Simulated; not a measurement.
Ar4+, 14 electrons, occupied as [Ne] 3s1 3p2 3d1 (not the ground configuration). All-electron calculation, Dirac Kohn-Sham, PBE, spin-unpolarised, spherical densities, point nucleus; open shells fill j = l - 1/2 first. Program: a radial shooting solver on a logarithmic mesh with Libxc functionals.

X-ray form factor f0, the Fourier transform of the density (f0(0) = 14):

sin(theta)/lambda (1/angstrom),f0 (electrons)
0.05,13.821
0.1,13.317
0.15,12.581
0.2,11.727
0.25,10.856
0.3,10.042
0.4,8.697
0.5,7.702
0.6,6.916
0.8,5.571
1,4.378
1.25,3.199
1.5,2.404
2,1.615

The run behind this took 0.12 s (wall time) on one thread (processor not recorded).
